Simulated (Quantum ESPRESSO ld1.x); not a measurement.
The numbers below are computed, except where a source is named.
Question: These are the eigenvalues of the occupied orbitals of an atom or ion with whole-number occupations (eV). Code: ld1.x of Quantum ESPRESSO 7.5. Model: scalar-relativistic Kohn-Sham, PBE, spin-unpolarised, spherical densities, point nucleus.

orbital  eigenvalue
1s          -122417
2s         -23081.3
2p         -19010.3
3s         -5871.32
3p         -4748.01
3d         -3810.42
4s         -1518.29
4p         -1151.97
4d         -795.916
4f         -422.562
5s         -343.449
5p         -229.101
5d         -112.088
6s         -55.2205
6p         -28.5939
7s          -8.9266
5f          -8.1113

Which element is it, and in what charge state? The configuration may be excited.

Answer: Z = 94, plutonium, charge +1: Pu+ in [Rn] 5f6 7s1. The list shows which subshells hold electrons but not how many an open one holds; the 1s level, -4498.7 hartree, gives Z - s = 94.9 by -(Z - s)^2/2, which with screening and relativity narrows Z to a few neighbours, and the depths of the outer levels then fix element, charge and occupations together.

The run behind this took 1.1 s of wall time on one thread (processor not recorded).
